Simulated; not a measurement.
Reactions of C2H6SeSi2 (`C=C1[Se][SiH]1[SiH3]`).

Isolated molecules relaxed with PBE0-D4/def2-TZVP; ΔE leaves out vibrations. CBS: MP2 limit from def2 TZ/QZ plus the TZ coupled-cluster correction, frozen cores. This one scheme is used for every species, atoms too. DFT in def2-TZVPP. No spin–orbit coupling; open shells (•) take unrestricted orbitals. Spin–orbit coupling would lower the free atoms: a little for C, Si; clearly for Se. Elements past krypton have def2 core potentials. For Se, Sn outer-core shells are correlated without core-valence functions, so the limit isn't a true one: a few kJ/mol of doubt a bond, and 10 to 20 or more in all where bonds break to atoms. Scalar relativity is left out up to krypton. Each species was taken in one conformer, which may not be the lowest.

```json
{"reaction": "`C=C1[Se][SiH]1[SiH3]` → `[SiH3]C1=C[Se][SiH2]1`", "CCSD(T)/CBS(def2) (eV)": "-0.50"}
{"reaction": "`C=C1[Se][SiH]1[SiH3]` + `[OH][Al]([F])[F]` → `[F][Al]([F])[O][SiH3]` + `C=C1[SiH2][Se]1`", "CCSD(T)/CBS(def2) (eV)": "-0.99"}
{"reaction": "`C=C1[Se][SiH]1[SiH3]` + H₂ → `C=C1[SiH2][Se]1` + SiH₄", "CCSD(T)/CBS(def2) (eV)": "?"}
{"reaction": "`C=C1[Se][SiH]1[SiH3]` → `C=C1[SiH2][Se]1` + `[SiH2]`", "CCSD(T)/CBS(def2) (eV)": "2.56"}
{"reaction": "`C=C1[Se][SiH]1[SiH3]` + `[CH3][SnH2][Cl]` → `[CH3][SnH]([SiH3])[Cl]` + `C=C1[SiH2][Se]1`", "CCSD(T)/CBS(def2) (eV)": "-0.22"}
{"reaction": "`C=C1[Se][SiH]1[SiH3]` → 2 C• + 6 H• + Se• + 2 Si•", "CCSD(T)/CBS(def2) (eV)": "?"}
{"reaction": "`C=C1[Se][SiH]1[SiH3]` + `F[CH]([AlH2])[SiH3]` → `F[CH]([SiH3])[AlH][SiH3]` + `C=C1[SiH2][Se]1`", "CCSD(T)/CBS(def2) (eV)": "0.03"}
{"reaction": "`C=C1[Se][SiH]1[SiH3]` + `C=C[SiH2]N` → `C=C[SiH2]N[SiH3]` + `C=C1[SiH2][Se]1`", "CCSD(T)/CBS(def2) (eV)": "-0.48"}
{"reaction": "`C=C1[Se][SiH]1[SiH3]` + `N[SiH2][SiH2]Cl` → `[SiH3]N[SiH2][SiH2]Cl` + `C=C1[SiH2][Se]1`", "CCSD(T)/CBS(def2) (eV)": "?"}
{"reaction": "`C=C1[Se][SiH]1[SiH3]` + `[OH][Sn][OH]` → `[OH][Sn][O][SiH3]` + `C=C1[SiH2][Se]1`", "CCSD(T)/CBS(def2) (eV)": "-0.98"}
```

(1) Fill in the missing values. (Estimate.)

Largest T1 diagnostic: 0.018, for `[OH][Sn][OH]`.

Results:

(1) The program gave: `C=C1[Se][SiH]1[SiH3]` + H₂ → `C=C1[SiH2][Se]1` + SiH₄: -0.09 eV; `C=C1[Se][SiH]1[SiH3]` → 2 C• + 6 H• + Se• + 2 Si•: +39.12 eV; `C=C1[Se][SiH]1[SiH3]` + `N[SiH2][SiH2]Cl` → `[SiH3]N[SiH2][SiH2]Cl` + `C=C1[SiH2][Se]1`: -0.44 eV.

Wall times of runs on species here (2 to 14 atoms): PBE0-D4/def2-TZVPP single point (18 runs), 0.05 to 10 s each on 2 to 4 threads; PBE0-D4/def2-TZVP relaxation (18 runs), 0.15 s to 3.5 min each on 2 to 4 threads; PBE0-D4/def2-TZVP vibrational analysis (15 runs), 0.15 s to 5.3 min each on 2 to 4 threads; CCSD(T)/def2-TZVPP single point (18 runs), 0.1 s to 11 min each on 2 to 4 threads, plus one NVIDIA H100 GPU for one of the runs. They ran on various AMD EPYC, Arm Neoverse and Intel Xeon processors (where recorded). Some hosts and some GPUs were shared with other jobs. The program was a development build.
